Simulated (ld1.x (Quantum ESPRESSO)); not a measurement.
**Scattering properties, ultrasoft potential for Si (Z = 14)**

Si (Z = 14), ultrasoft, made with ld1.x (Quantum ESPRESSO) 7.5 (LDA (PZ), scalar-relativistic). Core [He], reference 2s2 2p6 3s2 3p2. Waves: 2s (bound): rcut 0.90, rcutus 0.95 bohr; 3s (bound): rcut 0.90, rcutus 0.95 bohr; 2p (bound): rcut 0.80, rcutus 1.05 bohr; 3p (bound): rcut 0.80, rcutus 1.05 bohr; 3d channel at 0.1 Ry: rcut 0.85, rcutus 1.15 bohr; 3d channel at 2.25 Ry: rcut 0.85, rcutus 1.15 bohr. Local part: all-electron potential smoothed inside 0.95 bohr (lloc = -1). Core correction: a·sin(br)/r model core inside 0.90 bohr. Augmentation charge: PSQ, radius 0.65 bohr.

The phase is arctan(r·u′/u) with u = r·R(r), unwrapped; energies in Ry, scanned from -12 to 5 Ry. A pole is an energy at which the radial function vanishes at the test radius. The pseudo phase is shifted by a multiple of π to meet the all-electron one at the reference energy, and phase errors are pseudo minus all-electron; the curves can meet again beyond the range given. Levels narrower than the energy grid can be missing from the lists of poles.

Problem. For each channel, where are the poles, and over which energies does the pseudopotential scatter like the atom?

Solution.

```
channel  radius (bohr)  reference energy (Ry)  poles, all-electron  poles, pseudo  unbroken range about the reference energy with phases within 0.05 rad  phase error 1 Ry above the reference energy (rad)
      s           1.24                  -0.80                -9.67          -9.67                                                              below 3.5                                             -0.001
      p           1.24                  -0.31                -6.50          -6.50                                                        the whole range                                             -0.000
      d           1.24                   0.10                 none           none                                                        the whole range                                             +0.000
```

Phases in the p channel:

| E (Ry) | all-electron | pseudo |
| --- | --- | --- |
| -12.00 | 1.292 | 1.292 |
| -11.52 | 1.281 | 1.281 |
| -11.04 | 1.268 | 1.268 |
| -10.56 | 1.252 | 1.252 |
| -10.08 | 1.232 | 1.232 |
| -9.60 | 1.205 | 1.205 |
| -9.12 | 1.166 | 1.166 |
| -8.64 | 1.102 | 1.102 |
| -8.16 | 0.970 | 0.969 |
| -7.68 | 0.540 | 0.539 |
| -7.20 | -0.917 | -0.916 |
| -6.72 | -1.481 | -1.481 |
| -6.24 | -1.639 | -1.639 |
| -5.76 | -1.714 | -1.714 |
| -5.28 | -1.761 | -1.761 |
| -4.80 | -1.796 | -1.796 |
| -4.32 | -1.825 | -1.825 |
| -3.84 | -1.851 | -1.851 |
| -3.36 | -1.877 | -1.877 |
| -2.88 | -1.903 | -1.903 |
| -2.40 | -1.929 | -1.930 |
| -1.92 | -1.959 | -1.959 |
| -1.44 | -1.991 | -1.991 |
| -0.96 | -2.028 | -2.028 |
| -0.48 | -2.071 | -2.071 |
| 0.00 | -2.123 | -2.123 |
| 0.48 | -2.185 | -2.185 |
| 0.96 | -2.262 | -2.262 |
| 1.44 | -2.359 | -2.360 |
| 1.92 | -2.484 | -2.485 |
| 2.40 | -2.645 | -2.648 |
| 2.88 | -2.850 | -2.855 |
| 3.36 | -3.095 | -3.103 |
| 3.84 | -3.360 | -3.371 |
| 4.32 | -3.611 | -3.624 |
| 4.80 | -3.823 | -3.837 |

The run behind this took 5.2 s of wall time on one thread (processor not recorded).
